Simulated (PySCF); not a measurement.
## Mt(63+): ionisation energy

Mt(63+) [Kr] 4d10 (1S) → Mt(64+) [Kr] 4d9 (2D), as a difference of total energies. Computed with PySCF 2.14 in an uncontracted even-tempered set (18 s from 10 bohr⁻², ratio 2.5; 14 p from 14 bohr⁻², ratio 2.5; 8 d from 14 bohr⁻², ratio 2.5; 4 f from 64 bohr⁻², ratio 2.7; 3 g from 96 bohr⁻², ratio 2.7), with scalar relativity by spin-free X2C-1e. Correlated levels: outer shells: [Ar] 3d10 frozen; virtual orbitals above 40 to 60 times the deepest correlated orbital energy dropped. The calculations carry no spin-orbit coupling.

| method | ionisation energy (eV) |
| --- | --- |
| UHF | 4520.0 |
| LDA | 4519.3 |
| r2SCAN | 4521.0 |
| MP2 (outer shells) | 4520.5 |
| SCS-MP2 (outer shells) | 4520.4 |

Q: Estimate what PBE gives.

A: 4519.3 eV, closest to LDA among the rows shown.

Q: Estimate what PBE0 gives.

A: 4520.1 eV, closest to UHF among the rows shown.

A first-order spin-orbit estimate (lowest level to lowest level, LS coupling) adds -51.672 eV.

Breit and QED terms and the two-electron picture change are absent.

For comparison: 4464 ± 19 eV (theoretical estimate listed by NIST; NIST Atomic Spectra Database, ionization energies).
